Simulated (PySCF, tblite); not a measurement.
Isomers of C5H13ClSi, one GFN2-xTB conformer each. Single-point energies are computed at PBE0/pcSseg-1 (PySCF, gas phase, no added dispersion term), electronic only.

Task: Rank them by PBE0/pcSseg-1 energy, lowest first (kJ/mol).
A. `[CH3:1][CH2:2][SiH:3]([CH2:4][CH3:5])[CH2:6][Cl:7]` with C1–C2–Si3–C4 -64°, C2–Si3–C4–C5 -177°, C2–Si3–C6–Cl7 63°
B. `[CH3:1][SiH:2]([CH3:3])[CH2:4][CH2:5][CH2:6][Cl:7]` with C1–Si2–C4–C5 -178°, Si2–C4–C5–C6 180°, C4–C5–C6–Cl7 65°

Result: B (0.0), A (29.7).

GFN2-xTB itself gives, in the same order: 0.0, 16.4. Both levels put the same isomer lowest.

Task: Which frontier levels, dipoles and rotational constants go with these structures?

Result: 
```
        SMILES  HOMO (eV, PBE0/pcSseg-1)  LUMO (eV)  dipole (D)       A, B, C (MHz)
C[SiH](C)CCCCl                     -8.15       1.01        1.66  3186, 655.6, 641.2
CC[SiH](CC)CCl                     -7.80       0.63        1.62   1728, 1220, 846.6
```

Task: What happens when harmonic zero-point energies from GFN2-xTB frequencies are added?

Result: 
| SMILES | ZPE (kJ/mol) | electronic (kJ/mol) | with ZPE (kJ/mol) |
| --- | --- | --- | --- |
| C[SiH](C)CCCCl | 434.9 | 0.0 | 0.0 |
| CC[SiH](CC)CCl | 437.4 | 29.7 | 32.2 |

The zero-point energies span 2.5 kJ/mol. The order is unchanged.

Task: As an exercise, what shares would exp(−E/RT) give at 2000 K from these electronic energies alone (no entropy, no degeneracies)?

Result: RT = 16.629 kJ/mol: C[SiH](C)CCCCl 85.7 %, CC[SiH](CC)CCl 14.3 %.

Wall time of the runs with 20 atoms in the input: PBE0/pcSseg-1 NMR shielding in PySCF (2 runs), 33 to 41 s each. They ran on one thread of Arm Neoverse V1 or Arm Neoverse V2. The hosts were shared with other jobs.
